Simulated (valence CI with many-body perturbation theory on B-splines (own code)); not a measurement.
Forbidden lines of Cn31+

Level of theory: configuration interaction combined with many-body perturbation theory (CI+MBPT): three valence electrons over a frozen Dirac-Fock core [Xe] 4f14 5d10, radial functions for each j: 7 s, 7 p, 7 d, 7 f, 4 g, 2 h, with the one-electron correlation potential Σ1, the two-electron term Σ2, the three-electron term Σ3, Breit, model QED; selected CI, second order for the rest, scaled by the run's own slope (own B-spline code, finite nucleus).

No measured spectrum was set against this ion. As an estimate, large intervals hold to a few tenths of a per cent, small ones and those within an open d or f shell to about a per cent. Excitations out of the core, of the other parity, are not computed and may begin above about 161 eV (a cautious bound); beyond it only levels of the ground parity were kept, without lifetimes. The start configuration was taken from a lighter ion of the sequence.

Lines 1 to 50 of 120 in falling wavelength, among levels below 1301000 cm⁻¹, chosen from the decays that carry over 1 % of a level's rate. Wavelengths and rates use the calculated energies. Electric multipoles are in the length gauge, E1 and E2 with the static RPA response of the core. S is in atomic units (e²a₀⁴ for E2 and M2, e²a₀⁶ for E3), for M1 in squared Bohr magnetons. Weak lines are less certain than strong ones. Lines between different terms over intervals too small for the method are left out, as are lines whose strength nearly cancels. Where a level lies close to another of its J and parity, the split of strength between their lines is uncertain.

Levels are named by their leading jj configuration (3d3/2^4 stands for four electrons in 3d with j = 3/2), which in mixed levels can hold well under half, so a name can repeat and another be missing. Letters in brackets count levels of one name in rising energy.

| λ vac (Å) | Upper | Lower | Type | A (s⁻¹) | S (a.u.) |
| --- | --- | --- | --- | --- | --- |
| 11580 | (5f5/2^2 5f7/2) J=9/2 [b] | (5f5/2^2 5f7/2) J=11/2 [b] | M1 | 4.51e+00 | 2.60e+00 |
| 8645 | (5f5/2^2 5f7/2) J=7/2 [a] | (5f5/2^2 5f7/2) J=9/2 [a] | M1 | 2.19e+01 | 4.19e+00 |
| 7249 | (5f5/2^2 5f7/2) J=15/2 | (5f5/2^2 5f7/2) J=13/2 | M1 | 2.36e+01 | 5.33e+00 |
| 5673 | (5f5/2^3) J=5/2 | (5f5/2^3) J=3/2 | M1 | 4.39e+00 | 1.78e-01 |
| 5122 | (5f5/2^2 5f7/2) J=9/2 [b] | (5f5/2^2 5f7/2) J=7/2 [b] | M1 | 1.05e+02 | 5.23e+00 |
| 4601 | (5f5/2^2 5f7/2) J=1/2 | (5f5/2^2 5f7/2) J=3/2 [a] | M1 | 6.84e+01 | 4.94e-01 |
| 4559 | (5f5/2^2 5f7/2) J=3/2 [b] | (5f5/2^2 5f7/2) J=3/2 [a] | M1 | 8.88e+01 | 1.25e+00 |
| 4442 | (5f5/2^2 5f7/2) J=3/2 [b] | (5f5/2^2 5f7/2) J=5/2 [a] | M1 | 3.02e+01 | 3.93e-01 |
| 4183 | (5f5/2^2 5f7/2) J=11/2 [b] | (5f5/2^2 5f7/2) J=13/2 | M1 | 2.11e+01 | 6.87e-01 |
| 4083 | (5f5/2 5f7/2^2) J=11/2 [b] | (5f5/2 5f7/2^2) J=9/2 [a] | M1 | 8.11e+01 | 2.46e+00 |
| 4056 | (5f5/2^2 5f7/2) J=13/2 | (5f5/2^2 5f7/2) J=11/2 [a] | M1 | 2.50e+02 | 8.64e+00 |
| 3587 | (5f5/2 5f7/2^2) J=17/2 | (5f5/2 5f7/2^2) J=15/2 | M1 | 1.18e+02 | 3.64e+00 |
| 3398 | (5f5/2 5f7/2^2) J=7/2 [b] | (5f5/2 5f7/2^2) J=9/2 [b] | M1 | 8.50e+01 | 9.90e-01 |
| 2980 | (5f5/2^2 5f7/2) J=11/2 [b] | (5f5/2^2 5f7/2) J=9/2 [a] | M1 | 7.07e+01 | 8.32e-01 |
| 2555 | (5f5/2 5f7/2^2) J=7/2 [b] | (5f5/2^2 5f7/2) J=7/2 [c] | M1 | 3.49e+02 | 1.73e+00 |
| 2482 | (5f5/2^2 5f7/2) J=7/2 [c] | (5f5/2^2 5f7/2) J=9/2 [b] | M1 | 8.29e+01 | 3.76e-01 |
| 2403 | (5f5/2 5f7/2^2) J=13/2 [b] | (5f5/2 5f7/2^2) J=13/2 [a] | M1 | 9.97e+01 | 7.18e-01 |
| 2370 | (5f5/2^2 5f7/2) J=9/2 [b] | (5f5/2^2 5f7/2) J=9/2 [a] | M1 | 1.25e+02 | 6.18e-01 |
| 2346 | (5f5/2^2 5f7/2) J=5/2 [a] | (5f5/2^3) J=5/2 | M1 | 2.96e+02 | 8.50e-01 |
| 2315 | (5f5/2^2 5f7/2) J=3/2 [a] | (5f5/2^3) J=5/2 | M1 | 1.69e+02 | 3.11e-01 |
| 2255 | (5f5/2^3) J=5/2 | (5f5/2^3) J=9/2 | E2 | 5.97e-01 | 1.86e-01 |
| 2218 | (5f5/2^2 5f7/2) J=7/2 [a] | (5f5/2^3) J=5/2 | M1 | 1.02e+02 | 3.29e-01 |
| 2214 | (5f5/2 5f7/2^2) J=7/2 [b] | (5f5/2 5f7/2^2) J=7/2 [a] | M1 | 4.70e+02 | 1.51e+00 |
| 2204 | (5f5/2 5f7/2^2) J=7/2 [a] | (5f5/2^2 5f7/2) J=5/2 [b] | M1 | 1.77e+02 | 5.62e-01 |
| 2177 | (5f5/2 5f7/2^2) J=11/2 [a] | (5f5/2^2 5f7/2) J=11/2 [b] | M1 | 2.68e+02 | 1.23e+00 |
| 2059 | (5f5/2^2 5f7/2) J=11/2 [b] | (5f5/2^2 5f7/2) J=11/2 [a] | M1 | 6.01e+01 | 2.33e-01 |
| 2000 | (5f5/2 5f7/2^2) J=9/2 [b] | (5f5/2^2 5f7/2) J=9/2 [b] | M1 | 1.40e+03 | 4.15e+00 |
| 1981 | (5f5/2 5f7/2^2) J=3/2 [a] | (5f5/2^2 5f7/2) J=3/2 [b] | M1 | 1.36e+02 | 1.57e-01 |
| 1964 | (5f5/2 5f7/2^2) J=13/2 [a] | (5f5/2^2 5f7/2) J=13/2 | M1 | 9.94e+02 | 3.91e+00 |
| 1959 | (5f5/2 5f7/2^2) J=3/2 [a] | (5f5/2^2 5f7/2) J=5/2 [b] | M1 | 5.35e+02 | 5.96e-01 |
| 1945 | (5f5/2^2 5f7/2) J=7/2 [c] | (5f5/2^2 5f7/2) J=5/2 [b] | M1 | 8.37e+02 | 1.83e+00 |
| 1934 | (5f5/2 5f7/2^2) J=9/2 [c] | (5f5/2 5f7/2^2) J=7/2 [a] | M1 | 6.12e+02 | 1.64e+00 |
| 1877 | (5f5/2 5f7/2 6s) J=7/2 [a] | (5f5/2^2 6s) J=5/2 | M1 | 2.50e+03 | 4.91e+00 |
| 1860 | (5f5/2 5f7/2^2) J=7/2 [a] | (5f5/2^2 5f7/2) J=7/2 [b] | M1 | 1.93e+02 | 3.68e-01 |
| 1855 | (5f5/2 5f7/2^2) J=9/2 [c] | (5f5/2 5f7/2^2) J=9/2 [a] | M1 | 2.26e+02 | 5.35e-01 |
| 1843 | (5f5/2 5f7/2^2) J=7/2 [c] | (5f5/2^2 5f7/2) J=7/2 [c] | M1 | 9.33e+02 | 1.73e+00 |
| 1823 | (5f5/2 5f7/2^2) J=15/2 | (5f5/2^2 5f7/2) J=15/2 | M1 | 2.34e+03 | 8.40e+00 |
| 1780 | (5f5/2^2 5f7/2) J=7/2 [b] | (5f5/2^3) J=5/2 | M1 | 4.55e+03 | 7.61e+00 |
| 1769 | (5f5/2 5f7/2^2) J=11/2 [b] | (5f5/2^2 5f7/2) J=9/2 [b] | M1 | 9.96e+02 | 2.45e+00 |
| 1748 | (5f5/2^2 5f7/2) J=9/2 [b] | (5f5/2^2 5f7/2) J=11/2 [a] | M1 | 1.76e+01 | 3.48e-02 |
| 1682 | (5f5/2 5f7/2^2) J=5/2 [a] | (5f5/2^2 5f7/2) J=3/2 [b] | M1 | 6.55e+02 | 6.93e-01 |
| 1672 | (5f5/2^2 5f7/2) J=7/2 [c] | (5f5/2^2 5f7/2) J=7/2 [b] | M1 | 6.36e+02 | 8.82e-01 |
| 1660 | (5f5/2^2 5f7/2) J=5/2 [a] | (5f5/2^3) J=3/2 | M1 | 3.68e+03 | 3.74e+00 |
| 1644 | (5f5/2^2 5f7/2) J=3/2 [a] | (5f5/2^3) J=3/2 | M1 | 3.47e+03 | 2.29e+00 |
| 1608 | (5f7/2^3) J=9/2 | (5f5/2 5f7/2^2) J=9/2 [b] | M1 | 9.26e+02 | 1.43e+00 |
| 1606 | (5f5/2 5f7/2 6s) J=11/2 [a] | (5f5/2^2 6s) J=9/2 | M1 | 6.16e+03 | 1.13e+01 |
| 1596 | (5f5/2 5f7/2^2) J=9/2 [a] | (5f5/2^2 5f7/2) J=7/2 [a] | M1 | 2.36e+03 | 3.56e+00 |
| 1591 | (5f5/2^2 5f7/2) J=11/2 [a] | (5f5/2^3) J=9/2 | M1 | 7.53e+03 | 1.35e+01 |
| 1561 | (5f7/2^3) J=15/2 | (5f5/2 5f7/2^2) J=15/2 | M1 | 3.36e+03 | 7.58e+00 |
| 1548 | (5f5/2^2 5f7/2) J=5/2 [b] | (5f5/2^3) J=5/2 | M1 | 2.61e+03 | 2.15e+00 |

Run time: the run behind this took 95 s of wall time on one thread of Intel Xeon at 2.3 GHz. The host was shared, so the time is rough.
